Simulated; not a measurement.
A set of 12 reactions (hydrogenolysis), with CCSD(T)/CBS values in kJ/mol:

```
                                                                reaction      ΔE
                                            `FC(Br)I` + H₂ → `FCBr` + HI   -78.8
                                     `FCC[SiH3]` + H₂ → `CC[SiH3]` + H–F  -101.8
                       `C[O][Ga]([OH])[Br]` + H₂ → `C[O][GaH][OH]` + HBr   103.6
              `C[O][Al]([OH])[CH2]Cl` + H₂ → `C[O][Al]([CH3])[OH]` + HCl   -94.3
           `N[SiH](Cl)[Si](N)(Cl)Cl` + H₂ → `N[SiH2][Si](N)(Cl)Cl` + HCl    98.0
                                       `C=NB[SiH3]` + H₂ → `BN=C` + SiH₄   -25.9
`[OH][Ge]([GeH3])([GeH3])[GeH3]` + H₂ → `[OH][GeH]([GeH3])[GeH3]` + GeH₄    21.5
                       `[Br][Al]([Br])[Br]` + H₂ → `[Br][AlH][Br]` + HBr   137.6
                                 `NC(F)[SiH2]O` + H₂ → `NCF` + `O[SiH3]`   -42.0
              `C=[CH][AlH][CH2][SiH3]` + H₂ → `C=[CH][AlH2]` + `C[SiH3]`    -3.9
                `CN([SiH2]O)[SiH](F)F` + H₂ → `CN([SiH2]O)[SiH2]F` + H–F   137.0
                                        `B/C=C/CO` + H₂ → `BC=C` + CH₃OH   -36.6
```

Gas-phase electronic energies from the program, PBE0-D4/def2-TZVP geometries. CCSD(T)/CBS adds triple-zeta CCSD(T) − MP2 to the extrapolated MP2 energy (def2 sets, frozen cores). This one scheme is used for every species. DFT in def2-TZVPP. B3LYP here is the variant with VWN-RPA as its local correlation; programs differ in this. def2 core potentials past Kr. For Br, Ga, Ge, I outer-core shells are correlated without core-valence functions, which leaves a few kJ/mol of doubt a bond. Scalar relativity is left out up to krypton. Each species was taken in one conformer, which may not be the lowest.

Problem. Give the mean, mean absolute and largest difference (level minus CCSD(T)/CBS, kJ/mol) for: r2SCAN-D4, B3LYP-D4, ωB97X-V, ωB97M-V, B2PLYP, r2SCAN, PBE0, HF/def2-TZVPP, MP2/def2-TZVPP, CCSD/def2-TZVPP, CCSD(T)/def2-TZVPP, MP2/def2-QZVPP, HF/CBS(def2), MP2/CBS(def2). (Best estimate.)

Solution. The calculation gave: 
```
             level   mean  mean absolute  largest
         r2SCAN-D4    4.5            4.5     13.4
          B3LYP-D4    0.2            3.2     11.7
           ωB97X-V   -2.3            5.1     13.4
           ωB97M-V   -1.1            4.2     10.2
            B2PLYP   -4.7            6.2    -10.5
            r2SCAN    3.0            3.8     13.1
              PBE0   -5.7            6.5    -11.6
     HF/def2-TZVPP  -20.6           22.0    -45.4
    MP2/def2-TZVPP    2.5            3.5      8.1
   CCSD/def2-TZVPP   -7.7            7.9    -17.4
CCSD(T)/def2-TZVPP   -3.1            3.6     -8.5
    MP2/def2-QZVPP    4.2            5.0      9.2
      HF/CBS(def2)  -20.8           22.5    -44.9
     MP2/CBS(def2)    5.6            6.6     12.2
```

The largest T1 diagnostic in the set is 0.017, for `C=NB[SiH3]` (customary mark 0.02).

CCSD(T)/CBS is a level of theory with its own doubt, and the functionals carry their triple-zeta basis error, so these figures describe this set and don't rank the functionals.

Wall times of runs on species here (2 to 15 atoms): PBE0-D4/def2-TZVPP single point (34 runs), 0.05 to 28 s each on 2 to 4 threads, plus one NVIDIA H100 GPU for 6 of the runs; r2SCAN-D4/def2-TZVPP single point (34 runs), 0.2 to 22 s each on 2 to 4 threads, plus one NVIDIA H100 GPU for 6 of the runs; wB97X-V/def2-TZVPP single point (34 runs), 0.15 to 42 s each on 2 to 4 threads, plus one NVIDIA H100 GPU for 6 of the runs; wB97M-V/def2-TZVPP single point (34 runs), 0.15 to 50 s each on 2 to 4 threads, plus one NVIDIA H100 GPU for 6 of the runs; MP2/def2-QZVPP single point (24 runs), 4.3 to 35 s each on 2 to 4 threads, plus one NVIDIA H100 GPU for 8 of the runs; PBE0-D4/def2-TZVP vibrational analysis (27 runs), 0.15 s to 9.2 min each on 2 to 4 threads, plus one NVIDIA H100 GPU for 4 of the runs. They ran on various AMD EPYC, Arm Neoverse and Intel Xeon processors (where recorded). Some hosts and some GPUs were shared with other jobs. The program was a development build.
